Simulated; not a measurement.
Polarisabilities and homonuclear dispersion coefficients (atomic units). Calculated with a radial shooting solver on a logarithmic mesh with Libxc functionals: non-relativistic Kohn-Sham, LDA (Slater exchange, VWN5 correlation), spin-polarised, spherical densities, point nucleus. Response by self-consistent Sternheimer equations with the Hartree and adiabatic LDA kernel. "Uncoupled" leaves out the induced potential. Quadrupole and octupole values are given only where no p, d or f shell is open. The Sternheimer factor gamma scales a distant field gradient at the nucleus by 1 - gamma.

[
 {"species": "Be", "configuration": "[He] 2s2", "alpha1 (bohr^3)": "43.80", "alpha1, uncoupled": "80.56", "alpha2 (bohr^5)": "369.8", "alpha3 (bohr^7)": "5894", "C6": "263.8", "C8": "13550", "Sternheimer gamma": "0.855", "recommended alpha1": "37.74 +/- 0.03"},
 {"species": "B+", "configuration": "[He] 2s2", "alpha1 (bohr^3)": "10.78", "alpha1, uncoupled": "20.29", "alpha2 (bohr^5)": "29.92", "alpha3 (bohr^7)": "185.1", "C6": "29.17", "C8": "549.8", "Sternheimer gamma": "0.585", "recommended alpha1": "-"},
 {"species": "C2+", "configuration": "[He] 2s2", "alpha1 (bohr^3)": "4.257", "alpha1, uncoupled": "8.029", "alpha2 (bohr^5)": "5.481", "alpha3 (bohr^7)": "18.27", "C6": "6.518", "C8": "61.67", "Sternheimer gamma": "0.449", "recommended alpha1": "-"},
 {"species": "N3+", "configuration": "[He] 2s2", "alpha1 (bohr^3)": "2.109", "alpha1, uncoupled": "3.972", "alpha2 (bohr^5)": "1.494", "alpha3 (bohr^7)": "3.126", "C6": "2.065", "C8": "11.43", "Sternheimer gamma": "0.365", "recommended alpha1": "-"},
 {"species": "O4+", "configuration": "[He] 2s2", "alpha1 (bohr^3)": "1.196", "alpha1, uncoupled": "2.249", "alpha2 (bohr^5)": "0.5185", "alpha3 (bohr^7)": "0.7456", "C6": "0.8099", "C8": "2.883", "Sternheimer gamma": "0.308", "recommended alpha1": "-"},
 {"species": "F5+", "configuration": "[He] 2s2", "alpha1 (bohr^3)": "0.7435", "alpha1, uncoupled": "1.395", "alpha2 (bohr^5)": "0.2119", "alpha3 (bohr^7)": "0.2225", "C6": "0.3675", "C8": "0.8962", "Sternheimer gamma": "0.267", "recommended alpha1": "-"},
 {"species": "Ne6+", "configuration": "[He] 2s2", "alpha1 (bohr^3)": "0.4935", "alpha1, uncoupled": "0.9244", "alpha2 (bohr^5)": "0.09754", "alpha3 (bohr^7)": "0.07808", "C6": "0.1854", "C8": "0.3246", "Sternheimer gamma": "0.235", "recommended alpha1": "-"},
 {"species": "Mg8+", "configuration": "[He] 2s2", "alpha1 (bohr^3)": "0.2495", "alpha1, uncoupled": "0.4660", "alpha2 (bohr^5)": "0.02660", "alpha3 (bohr^7)": "0.01356", "C6": "0.05912", "C8": "0.05901", "Sternheimer gamma": "0.190", "recommended alpha1": "-"}
]

Recommended values: Schwerdtfeger and Nagle, table of static dipole polarisabilities (2023 update), measured or computed.

Cost: 8 timed runs behind this needed 0.11 s of wall time each, on one thread (processor not recorded).
